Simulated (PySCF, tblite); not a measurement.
Isomers of C6H14O2Si, one GFN2-xTB conformer each. Single-point energies are computed at PBE0/pcSseg-1 (PySCF, gas phase, no added dispersion term), electronic only.

```tsv
SMILES	GFN2-xTB relative energy (kJ/mol)
CC(C)O[C@H]1CC[SiH2]O1	5.1
C=C[C@H](C)[Si](O)(O)CC	40.9
CCC[Si](O)(O)C1CC1	16.5
CO[SiH](OC)C1CCC1	0.0
```

Conformers: `[CH3:1][CH:2]([CH3:3])[O:4][C@H:5]1[CH2:6][CH2:7][SiH2:8][O:9]1` with C1–C2–O4–C5 -89°, C2–O4–C5–C6 180°, O4–C5–C6–C7 77°, C5–C6–C7–Si8 30°, C6–C7–Si8–O9 -10°, C7–Si8–O9–C5 -15°; `[CH2:1]=[CH:2][C@H:3]([CH3:4])[Si:5]([OH:6])([OH:7])[CH2:8][CH3:9]` with C1–C2–C3–C4 -143°, C2–C3–Si5–O6 64°, C3–Si5–O6–H -177°, C3–Si5–O7–H 35°, C3–Si5–C8–C9 -178°; `[CH3:1][CH2:2][CH2:3][Si:4]([OH:5])([OH:6])[CH:7]1[CH2:8][CH2:9]1` with C1–C2–C3–Si4 180°, C2–C3–Si4–O5 -55°, C3–Si4–O5–H -62°, C3–Si4–O6–H -157°, C3–Si4–C7–C8 146°; `[CH3:1][O:2][SiH:3]([O:4][CH3:5])[CH:6]1[CH2:7][CH2:8][CH2:9]1` with C1–O2–Si3–O4 -51°, O2–Si3–O4–C5 -174°, O2–Si3–C6–C7 -34°, Si3–C6–C7–C8 133°, C6–C7–C8–C9 -12°, C7–C8–C9–C6 12°, Si3–C6–C9–C8 -134°.

**Question.** What does PBE0/pcSseg-1 give for the same structures?

**Answer.** 
```json
{"SMILES": "C=C[C@H](C)[Si](O)(O)CC", "PBE0/pcSseg-1 E (Eh)": "-676.47085", "PBE0/pcSseg-1 (kJ/mol)": "0.0", "GFN2-xTB (kJ/mol)": "40.9", "point group": "C1"}
{"SMILES": "CCC[Si](O)(O)C1CC1", "PBE0/pcSseg-1 E (Eh)": "-676.46645", "PBE0/pcSseg-1 (kJ/mol)": "11.6", "GFN2-xTB (kJ/mol)": "16.5", "point group": "C1"}
{"SMILES": "CC(C)O[C@H]1CC[SiH2]O1", "PBE0/pcSseg-1 E (Eh)": "-676.41848", "PBE0/pcSseg-1 (kJ/mol)": "137.5", "GFN2-xTB (kJ/mol)": "5.1", "point group": "C1"}
{"SMILES": "CO[SiH](OC)C1CCC1", "PBE0/pcSseg-1 E (Eh)": "-676.41425", "PBE0/pcSseg-1 (kJ/mol)": "148.6", "GFN2-xTB (kJ/mol)": "0.0", "point group": "C1"}
```

GFN2-xTB puts CO[SiH](OC)C1CCC1 lowest instead; measured from each level's own lowest isomer, the values differ by up to 148.6 kJ/mol (CO[SiH](OC)C1CCC1: 0.0 against 148.6). As drawn, the lowest has an O–H bond and a C=C bond outside aromatic rings, which the highest lacks; the highest has a four-membered ring, which the lowest lacks.

**Question.** Which frontier levels, dipoles and rotational constants go with these structures?

**Answer.** 
```
                 SMILES  HOMO (eV, PBE0/pcSseg-1)  LUMO (eV)  dipole (D)       A, B, C (MHz)
C=C[C@H](C)[Si](O)(O)CC                     -6.98       0.20        0.43  2102, 907.5, 788.2
     CCC[Si](O)(O)C1CC1                     -7.48       0.69        1.64  2360, 736.5, 667.6
 CC(C)O[C@H]1CC[SiH2]O1                     -7.65       0.64        0.45  2525, 876.4, 802.1
      CO[SiH](OC)C1CCC1                     -7.31       1.13        1.14   1734, 1032, 749.0
```

**Question.** What happens when harmonic zero-point energies from GFN2-xTB frequencies are added?

**Answer.** 
```tsv
SMILES	ZPE (kJ/mol)	electronic (kJ/mol)	with ZPE (kJ/mol)
C=C[C@H](C)[Si](O)(O)CC	499.0	0.0	0.0
CCC[Si](O)(O)C1CC1	505.0	11.6	17.5
CC(C)O[C@H]1CC[SiH2]O1	499.8	137.5	138.3
CO[SiH](OC)C1CCC1	502.9	148.6	152.5
```

The zero-point energies span 6.0 kJ/mol. The order is unchanged.

**Question.** As an exercise, what shares would exp(−E/RT) give at 2000 K from these electronic energies alone (no entropy, no degeneracies)?

**Answer.** RT = 16.629 kJ/mol: C=C[C@H](C)[Si](O)(O)CC 66.7 %, CCC[Si](O)(O)C1CC1 33.3 %, CC(C)O[C@H]1CC[SiH2]O1 under 0.1 %, CO[SiH](OC)C1CCC1 under 0.1 %.

Wall-clock times with 23 atoms in the input: PBE0/pcSseg-1 NMR shielding in PySCF (4 runs), 48 s to 1.9 min each. They ran on one thread of various AMD EPYC and Arm Neoverse processors. Each time covers all that its run computed. The hosts were shared with other jobs, which can slow a run.
